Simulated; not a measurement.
`B[SiH](B)[SiH2]C` + ethanol → `CCO[SiH2]C` + `B[SiH2]B`  (cleavage of the Si–Si bond)

Gas-phase electronic energies from the program, PBE0-D4/def2-TZVP geometries. CCSD(T)/CBS is the MP2 limit (def2-TZVPP, def2-QZVPP) plus CCSD(T) − MP2 in def2-TZVPP, frozen cores. Functionals use def2-TZVPP. B3LYP here is the variant with VWN-RPA as its local correlation; programs differ in this. Each species was taken in one conformer, which may not be the lowest.

`B[SiH](B)[SiH2]C`:

```xyz
15

B    -2.206    0.046   -0.487
Si   -0.492   -0.381   -1.374
B     0.415   -2.057   -0.845
Si    0.844    1.102   -0.071
C     0.806    0.671    1.751
H    -3.052    0.710   -1.010
H    -2.380   -0.307    0.643
H    -0.347    0.044   -2.795
H     1.134   -2.662   -1.585
H     0.296   -2.452    0.278
H     0.347    2.489   -0.291
H     2.238    1.048   -0.595
H     1.188   -0.337    1.922
H    -0.213    0.715    2.141
H     1.422    1.373    2.319
```

`CCO`:

```xyz
9

C    -0.108    0.887   -0.188
C    -0.310   -0.555    0.225
O     0.665   -1.423   -0.315
H    -0.908    1.520    0.206
H    -0.100    0.977   -1.276
H     0.840    1.277    0.194
H    -1.269   -0.925   -0.148
H    -0.339   -0.634    1.321
H     1.529   -1.125   -0.019
```

`CCO[SiH2]C`:

Z-matrix (Å, degrees):
```
C
C 1 1.512
H 1 1.092 2 111.2
H 1 1.092 2 110.4 3 120.1
H 1 1.093 2 110.4 3 -120.0
O 2 1.413 1 111.8 3 -62.7
H 2 1.094 1 110.2 3 178.4
H 2 1.099 1 110.3 3 60.5
Si 6 1.645 2 123.9 1 89.6
C 9 1.856 6 107.4 2 172.9
H 9 1.493 6 109.2 2 51.7
H 9 1.493 6 111.1 2 -66.2
H 10 1.092 9 110.8 6 -60.1
H 10 1.092 9 110.6 6 60.1
H 10 1.093 9 110.4 6 179.9
```

`B[SiH2]B`:

Z-matrix (Å, degrees):
```
Si
B 1 2.009
B 1 2.008 2 100.9
H 1 1.491 2 111.5 3 -118.6
H 1 1.491 2 111.7 3 118.8
H 2 1.195 1 120.8 3 87.8
H 2 1.195 1 120.9 3 -88.7
H 3 1.195 1 120.9 2 88.6
H 3 1.195 1 120.8 2 -87.8
```

(1) Is it downhill or uphill in electronic energy at CCSD(T)/CBS, and by how much? (An estimate is asked.)

(2) What do these levels give: PBE0-D4, B3LYP-D4, B2PLYP, PBE0, B3LYP, HF/def2-TZVPP, MP2/def2-TZVPP, SCS-MP2/def2-TZVPP, CCSD(T)/def2-TZVPP, HF/def2-QZVPP, SCS-MP2/def2-QZVPP, MP2/CBS(def2)? (An estimate is asked.)

Largest T1 diagnostic among the species: 0.015.

## Answers

(1) The calculation gave: Downhill: ΔE = -75.6 kJ/mol.

(2) The calculation gave: PBE0-D4 -55.6, B3LYP-D4 -75.6, B2PLYP -82.1, PBE0 -58.9, B3LYP -81.2, HF/def2-TZVPP -115.3, MP2/def2-TZVPP -78.3, SCS-MP2/def2-TZVPP -87.6, CCSD(T)/def2-TZVPP -76.1, HF/def2-QZVPP -117.1, SCS-MP2/def2-QZVPP -87.9, MP2/CBS(def2) -77.8 kJ/mol.

The D4 term adds +5.6 kJ/mol with B3LYP and +3.3 kJ/mol with PBE0; it sums over pairs of atoms, weighted by their polarisabilities, and B3LYP, whose exchange is more repulsive, gets the larger term. From PBE to PBE0 (25 % exact exchange), in def2-TZVPP and without D4, ΔE moves by −9.2 kJ/mol.

Wall times of runs on species here (9 to 15 atoms): PBE0-D4/def2-TZVPP single point (4 runs), 2.2 to 6.5 s each on 2 to 4 threads, plus one NVIDIA H100 GPU for one of the runs; B3LYP-D4/def2-TZVPP single point (4 runs), 2.5 to 9.5 s each on 2 to 4 threads, plus one NVIDIA H100 GPU for one of the runs; MP2/def2-QZVPP single point (4 runs), 8.5 to 42 s each on 2 to 4 threads, plus one NVIDIA H100 GPU for one of the runs; PBE0-D4/def2-TZVP relaxation (4 runs), 14 to 52 s each on 2 to 4 threads, plus one NVIDIA H100 GPU for one of the runs; CCSD(T)/def2-TZVPP single point (4 runs), 8.5 s to 20 min each on 2 to 4 threads, plus one NVIDIA H100 GPU for one of the runs; PBE0-D4/def2-TZVP vibrational analysis (2 runs), 63 to 74 s each on 2 threads. They ran on various AMD EPYC and Arm Neoverse processors (where recorded). Some hosts and some GPUs were shared, so the times are rough. The program was a development build.
